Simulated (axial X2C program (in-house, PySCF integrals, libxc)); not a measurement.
## Low determinants of TsC at the PBE0 level, non-relativistic

Calculated with an in-house relativistic program for diatomic molecules. The Hamiltonian is the X2C one with the speed of light multiplied by 100, which is the non-relativistic limit. Basis: Ts dyall-v2z [11s9p8d5f], C dyall-v2z [6s5p1d] (cores contracted in-house); Gaussian nuclei, density fitting, unrestricted open shells. Masses: Ts 294 u (mass number), C 12.000 u.

Search at 2.305 Å (vertical energies from the lowest determinant):

```
ΔE (eV)             state  electrons beyond evenly filled partner blocks  electrons in σ, π, δ, φ
   0.00  M_S = 1/2, Λ = 1                                            π+α               42 49 24 8
   1.05  M_S = 3/2, Λ = 0                                   σα, π+α, π-α               41 50 24 8
   1.99  M_S = 1/2, Λ = 0                                   σβ, π+α, π-α               41 50 24 8
   2.12  M_S = 3/2, Λ = 1                          2 × π+α, π+β, 2 × π-α               42 49 24 8
   2.76  M_S = 1/2, Λ = 0                                   σα, π+β, π-α               41 50 24 8
   2.76  M_S = 1/2, Λ = 2                                   σα, π+α, π+β               41 50 24 8
   2.79  M_S = 1/2, Λ = 0                                             σα               43 48 24 8
```

Lowest determinant, M_S = 1/2, Λ = 1 (beyond evenly filled blocks: π+α): Re = 2.301 Å, ωe = 547.7 cm⁻¹.

The determinant in row 2 of the search, M_S = 3/2, Λ = 0 (beyond evenly filled blocks: σα, π+α, π-α), was followed along the bond at PBE0; measured from the minimum of the lowest determinant it gives:

Te = 1.034 eV (8338 cm⁻¹), Re = 2.258 Å, ωe = 543.7 cm⁻¹.

**Question.** Compare the bond of the determinant in row 2 with that of the lowest one.

**Answer.** At PBE0 its Re is 0.043 Å shorter and its force constant, which goes as ωe², is 0.99 times that of the lowest determinant. T0 ≈ Te + Δωe/2 = 8338 + (-2) = 8336 cm⁻¹.

The search compares states at one distance, so a state with another bond length can lie lower; it is not exhaustive and yields mostly the lowest determinant of each block pattern, so other components and higher states of one pattern are missing. These are energies of single determinants, not of spin-adapted states; PBE0 term energies can be off by some tenths of an eV, and the functional has no current term. Spin–orbit coupling is large for these atoms, so the spin-free order is a model. Row 1 is spin-contaminated (⟨S²⟩ = 0.79 against 0.75), so its values are not those of a pure state.

Cost: 3 timed runs behind this (inputs of 2 atoms) took 3.3 to 23 s of wall time each, on one thread of Arm Neoverse V1. The hosts were shared, so the times are rough.
